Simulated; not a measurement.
A set of 12 reactions (ligand exchange), with CCSD(T)/CBS values in kJ/mol:

```tsv
reaction	ΔE
`F[CH2][AlH][GeH3]` + `OPO` → `O[P](O)[GeH3]` + `F[CH2][AlH2]`	30.7
`FC1([SiH3])N[SiH2]1` + `C[O][GeH]([OH])[Cl]` → `C[O][GeH]([Cl])[O][SiH3]` + `FC1N[SiH2]1`	-109.4
`[SiH3]OC[SiH2]S` + H₂Te → `S[SiH2][TeH]` + `CO[SiH3]`	-74.0
`[AlH2][CH2]CI` + `N[SiH2]O[SiH3]` → `[AlH2][NH][SiH2]O[SiH3]` + `CCI`	-118.0
`CS[SiH](O)F` + `[SH][GeH3]` → `O[SiH](F)[S][GeH3]` + CH₃SH	-7.3
`N#CBF` + `OCF` → `FBOCF` + `C#N`	-99.7
`O=CC(O)[SiH3]` + `NC(N)=O` → `NC(=O)N[SiH3]` + `O=CCO`	-63.6
`N=C(F)O[SiH3]` + `N[AsH2]` → `[SiH3]N[AsH2]` + `N=C(O)F`	9.4
`[AlH2][SiH2][SiH2][GaH2]` + `CCNC` → `CC[N](C)[AlH2]` + `[SiH3][SiH2][GaH2]`	-76.9
`F[Si@H]1[GaH][C@@H]1[SiH3]` + `OB(S)S` → `[SiH3]OB(S)S` + `F[SiH]1[CH2][GaH]1`	-60.7
`[F][Sn]([SiH3])([Cl])[Cl]` + `C[N](C)[Y]([OH])[OH]` → `C[N](C)[Y]([OH])[O][SiH3]` + `[F][SnH]([Cl])[Cl]`	-67.6
`CS[SiH2]O` + `O[SiH2]S` → `O[SiH2]O[SiH2]S` + CH₃SH	-61.6
```

Isolated molecules relaxed with PBE0-D4/def2-TZVP; ΔE leaves out vibrations. CBS: MP2 limit from def2 TZ/QZ plus the TZ coupled-cluster correction, frozen cores. This one scheme is used for every species. DFT in def2-TZVPP. B3LYP here is the variant with VWN-RPA as its local correlation; programs differ in this. Elements past krypton have def2 core potentials. For As, Ga, Ge, I, Sn, Te, Y outer-core shells are correlated without core-valence functions, which leaves a few kJ/mol of doubt a bond. Scalar relativity is left out up to krypton. One conformer a species, not always the lowest.

(1) Give the mean, mean absolute and largest difference (level minus CCSD(T)/CBS, kJ/mol) for: PBE-D4, PBE0-D4, B3LYP-D4, B2PLYP, PBE0, B3LYP, HF/def2-TZVPP, MP2/def2-TZVPP, SCS-MP2/def2-TZVPP, MP2/def2-QZVPP, SCS-MP2/def2-QZVPP, HF/CBS(def2), MP2/CBS(def2), CCSD/CBS(def2). (Best estimate.)

The largest T1 diagnostic in the set is 0.015, for `N#CBF` (customary mark 0.02).

CCSD(T)/CBS is a level of theory with its own doubt, and the functionals carry their triple-zeta basis error, so these figures describe this set and don't rank the functionals.

## Answers

(1) The calculation gave: 
```csv
level,mean,mean absolute,largest
PBE-D4,9.1,10.7,22.0
PBE0-D4,5.6,6.8,14.0
B3LYP-D4,0.1,2.8,-6.6
B2PLYP,-0.6,2.1,-5.5
PBE0,6.3,7.3,16.5
B3LYP,1.5,3.0,-6.9
HF/def2-TZVPP,-8.3,10.6,-28.6
MP2/def2-TZVPP,-2.1,2.3,-9.4
SCS-MP2/def2-TZVPP,-3.6,4.1,-11.6
MP2/def2-QZVPP,-2.2,2.5,-9.1
SCS-MP2/def2-QZVPP,-3.6,3.7,-9.1
HF/CBS(def2),-9.4,11.6,-31.8
MP2/CBS(def2),-1.6,2.7,-8.7
CCSD/CBS(def2),-1.1,1.6,-4.1
```

Wall-clock times of runs on species here (3 to 17 atoms): PBE-D4/def2-TZVPP single point (47 runs), 0.3 to 6 s each on 2 to 4 threads, plus one NVIDIA H100 GPU for 3 of the runs; B3LYP-D4/def2-TZVPP single point (47 runs), 0.35 to 11 s each on 2 to 4 threads, plus one NVIDIA H100 GPU for 3 of the runs; PBE0-D4/def2-TZVP relaxation (47 runs), 1.3 s to 3.2 min each on 2 to 4 threads, plus one NVIDIA H100 GPU for 4 of the runs; PBE0-D4/def2-TZVP vibrational analysis (38 runs), 1.5 s to 5.7 min each on 2 to 4 threads, plus one NVIDIA H100 GPU for one of the runs. They ran on various AMD EPYC, Arm Neoverse and Intel Xeon processors (where recorded). Some hosts and some GPUs were shared, so the times are rough. The program was a development build.
